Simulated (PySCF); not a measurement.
**Computed vibrations of [RaOCl]−**

[RaOCl]− (singlet). PySCF 2.14.0, RKS PBE0, Ra CRENBL with ECP78, O def2-SVP, Cl def2-SVP; non-relativistic Hamiltonian with scalar-relativistic core potentials where named; density fitting; no spin-orbit coupling. Central differences of gradients.

```xyz
3

Ra    0.2220    0.0000   -0.2628
O     2.0368    0.0000    0.9596
Cl   -2.3664    0.0000    1.2599
```

Run from Python with OMP_NUM_THREADS=2. Where DIIS fails, smearing, a level shift and second-order steps follow.
It took 14 s on 2 threads of Arm Neoverse V1, on a shared host.

Task: What are the harmonic wavenumbers and infrared intensities?

Result: Modes are labelled in Cs; negative numbers are unstable modes, those under 60 cm⁻¹ near the noise; a finer grid moves soft modes by up to 10 cm⁻¹.
| cm⁻¹ | km/mol | symmetry |
| --- | --- | --- |
| 64 | 25.1 | a' |
| 197 | 50.5 | a' |
| 543 | 103.7 | a' |

Task: Is this a minimum?

Result: Yes. Ideal gas at 298.15 K and 1 bar: S = 321.7 J/(mol K), Cp = 54.1 J/(mol K), H − H(0 K) = 14.0 kJ/mol (rigid rotor, harmonic modes, spin degeneracy alone).
